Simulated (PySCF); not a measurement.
**NaAt and its ions**

PBE0; basis Na def2-SVPD, At def2-SVPD with ECP60; scalar-relativistic core potentials; PySCF 2.14. Neutral (UKS): singlet (closed shell), Re = 2.814 Å, ωe = 231 cm⁻¹, De = 3.02 eV, HOMO -5.67 eV, LUMO -1.85 eV.

NaAt⁻ (UKS): doublet (σ ↑), Re = 3.057 Å, ωe = 151 cm⁻¹. The energies at the minima are -424.69883 hartree for NaAt and -424.73377 for NaAt⁻.

Task: Work out the adiabatic electron affinity, without and with harmonic zero-point energies (1 hartree = 27.2114 eV, 1 eV = 8065.5 cm⁻¹), and the change of the bond length.

Result: At PBE0: 0.03494 hartree = 0.951 eV between the minima; the zero-point term (231.0 − 151.0)/2 cm⁻¹ = +0.005 eV makes it 0.956 eV. Re changes by +24.3 pm against the neutral. The electron enters a σ orbital; in so polar a molecule the change of length follows mostly from the change of the ionic charges.

Spin–orbit coupling is left out, which matters for elements this heavy, above all for dissociation energies. The highest Kohn–Sham level is positive in this anion. Much of that is self-interaction error, but it also means that the finite basis helps to hold the extra electron. States were picked by a PBE0 search and need not be the measured ground states.
